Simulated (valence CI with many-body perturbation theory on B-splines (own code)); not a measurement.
The numbers below are computed, except where a source is named.
# Basis-set convergence for Bh XCIV

Method: configuration interaction combined with many-body perturbation theory (CI+MBPT): four valence electrons over a frozen Dirac-Fock core [Ne], a basis of 9 s, 9 p, 8 d, 6 f, 3 g, 1 h functions for each j, with the one-electron correlation potential Σ1, the two-electron term Σ2, the three-electron term Σ3, Breit, model QED; selected CI, second order for the rest, scaled by the run's own slope (own B-spline code, finite nucleus).

The last digits are not significant, and no measured levels were compared; by estimate large intervals hold to a few tenths of a per cent, small ones and those within an open d or f shell to about a per cent.

The reference run has the lowest level (3s^2 3p1/2^2) J=0 and an ionisation energy of 17022.2 eV. Its largest variational space holds 20000 state functions.

Levels are named by their leading jj configuration (3d3/2^4 stands for four electrons in 3d with j = 3/2), which in mixed levels can hold well under half, so a name can repeat and another be missing.

Changed runs:
A. basis 6 s, 6 p, 5 d, 3 f, 1 g
B. basis 5 s, 5 p, 4 d, 2 f

Excitation energies of the reference run in Ry, and shifts in cm⁻¹:

| Level | Reference | A | B |
| --- | --- | --- | --- |
| (3s^2 3p1/2 3p3/2) J=1 | 169.10 | -8.6 | -328 |
| (3s^2 3p1/2 3p3/2) J=2 | 170.03 | +141 | +132 |
| (3s 3p1/2^2 3p3/2) J=2 | 192.27 | -36 | -427 |
| (3s 3p1/2^2 3p3/2) J=1 | 194.68 | +47 | -113 |
| (3s^2 3p1/2 3d3/2) J=2 | 194.97 | +232 | +279 |
| (3s^2 3p1/2 3d3/2) J=1 | 201.50 | +452 | +1311 |
| (3s 3p1/2^2 3d3/2) J=1 | 218.77 | +91 | -93 |
| (3s 3p1/2^2 3d3/2) J=2 | 219.73 | +222 | +379 |
| (3s^2 3p1/2 3d5/2) J=2 | 229.92 | +287 | +520 |
| (3s^2 3p1/2 3d5/2) J=3 | 230.25 | +449 | +1023 |
| (3s 3p1/2^2 3d5/2) J=3 | 253.18 | +240 | +268 |
| (3s 3p1/2^2 3d5/2) J=2 | 254.99 | +417 | +1007 |
| Ionisation energy (eV) | 17022.2 | -0.019 | -0.13 |

Time and hardware: 3 timed runs behind this took 11 to 31 s of wall time each, on one thread of Arm Neoverse V1. The hosts were shared with other jobs.
